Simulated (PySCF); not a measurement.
# [Ho(Cp)]2+ at several levels of theory

Computed with PySCF 2.14.0 (density fitting, no spin-orbit coupling) at the geometry relaxed with PBE0:

```xyz
11
[Ho(Cp)]2+ (singlet in the valence; each metal's 4f electrons, 10 of them, lie in its core potential, out of spins and levels)
Ho    0.0000    0.0000   -0.5655
C     1.2110    0.0000    1.6091
C     0.3742    1.1517    1.6091
C    -0.9797    0.7118    1.6091
C    -0.9797   -0.7118    1.6091
C     0.3742   -1.1517    1.6091
H     2.3057    0.0000    1.6521
H     0.7125    2.1929    1.6521
H    -1.8654    1.3553    1.6521
H    -1.8654   -1.3553    1.6521
H     0.7125   -2.1929    1.6521
```

| level | basis | state | HOMO (eV) | gap (eV) | charge on Ho1 (e) | population of f-type functions on Ho1 (polarisation alone where 4f lies in the core) | dipole about the centre of mass (D) | largest force component (eV/Å) |
| --- | --- | --- | --- | --- | --- | --- | --- | --- |
| PBE0 | Ho lcecp-1-SVP with ECP56, C def2-SVP, H def2-SVP | singlet | -17.22 | 4.97 | 1.48 | 0.03 | 2.56 | 0.00 |
| TPSS | the same | singlet | -16.20 | 3.20 | 1.43 | 0.03 | 2.29 | 0.43 |
| PBE0 | Ho lcecp-1-TZVP with ECP56, C def2-TZVP, H def2-TZVP | singlet | -17.05 | 4.91 | 1.68 | 0.02 | 2.42 | 0.35 |

In the lcecp rows the 4f levels are missing from HOMO and gap, and the state counts the valence alone.

Charges are Mulliken's, which hang on the basis. The relaxation used the grid (50, 194), these runs (75, 302) or, all-electron (x2c bases, spin-free X2C Hamiltonian), (99, 590).

**Question.** What does TPSSh with Ho lcecp-1-SVP with ECP56, C def2-SVP, H def2-SVP give here?

**Answer.** state singlet, HOMO (eV) -16.59, gap (eV) 3.97, charge on Ho1 (e) 1.47, population of f-type functions on Ho1 (polarisation alone where 4f lies in the core) 0.03, dipole about the centre of mass (D) 2.46, largest force component (eV/Å) 0.29. Time: 12 s on 2 threads of Intel(R) Xeon(R) 6975P-C (Granite Rapids) (shared host), from an already converged density.

In the first row's basis the gap widens with exact exchange: 3.2 eV for TPSS (none); 4.0 to 5.0 eV for TPSSh, PBE0 (a fixed share).

An lcecp potential fixes the number of 4f electrons, so in runs with it no electron can move into or out of that shell.
